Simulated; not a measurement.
C₁₀H₂₂Ge₂N₂, SMILES [CH3][Ge]([CH3])([CH3])[N]1C=C[N]([Ge]([CH3])([CH3])[CH3])C=C1. Atoms are numbered in the order given.

```xyz
36

C      4.2006     0.4058    -1.1888
Ge     3.2076     0.1194     0.4810
C      3.2333     1.7309     1.6168
C      3.8686    -1.4537     1.4526
N      1.4330    -0.2845    -0.0272
C      0.5420    -0.8094     0.9510
C     -0.7852    -0.5437     0.9813
N     -1.4453     0.3049     0.0483
C     -0.5514     0.8414    -0.9210
C      0.7757     0.5751    -0.9517
Ge    -3.2060    -0.1261    -0.4865
C     -4.2039    -0.4908     1.1648
C     -3.8979     1.4621    -1.4115
C     -3.1839    -1.6974    -1.6772
H      3.8831     1.3410    -1.6903
H      4.0372    -0.4431    -1.8809
H      5.2845     0.4841    -0.9725
H      4.2652     1.9938     1.9240
H      2.6236     1.5587     2.5255
H      2.7975     2.5858     1.0632
H      4.9583    -1.3555     1.6280
H      3.3712    -1.5568     2.4369
H      3.6861    -2.3727     0.8623
H      0.9866    -1.4633     1.7148
H     -1.4154    -0.9937     1.7618
H     -0.9930     1.5088    -1.6751
H      1.4088     1.0378    -1.7226
H     -4.0606     0.3347     1.8890
H     -3.8730    -1.4384     1.6333
H     -5.2848    -0.5797     0.9381
H     -3.7507     2.3634    -0.7852
H     -3.3881     1.6155    -2.3828
H     -4.9814     1.3399    -1.6089
H     -4.2055    -1.9669    -2.0118
H     -2.5620    -1.4827    -2.5686
H     -2.7423    -2.5637    -1.1463
```
Charge 0, spin multiplicity 1.

Geometry: PBE-D3(BJ)/def2-SVP. One conformer was computed; it need not be the lowest.

Method: the program with PBE-D3(BJ)/def2-SVP.

Each state was relaxed at this level (stationary points, no frequency check), unrestricted for open shells, gas phase, no zero-point terms. λ is the four-point inner reorganisation energy.

cation: E(neutral) = -4655.67738, E(cation at the neutral's geometry) = -4655.49000, E(relaxed cation) = -4655.51147, E(neutral at the cation's geometry) = -4655.66029 hartree. triplet: E(neutral) = -4655.67738, E(triplet at the neutral's geometry) = -4655.60959, E(relaxed triplet) = -4655.62838, E(neutral at the triplet's geometry) = -4655.65932 hartree.

**Question.** Work out the vertical and adiabatic energies and the reorganisation energies.

**Answer.** 
```
quantity           at the neutral's geometry (eV)  adiabatic (eV)  at the other state's geometry (eV)  relaxation of that state (meV)  relaxation of the neutral (meV)  λ (meV)
-----------------  ------------------------------  --------------  ----------------------------------  ------------------------------  -------------------------------  -------
ionisation energy                            5.10            4.51                                4.05                             584                              465     1050
T1 energy                                    1.84            1.33                                0.84                             511                              492     1003
```
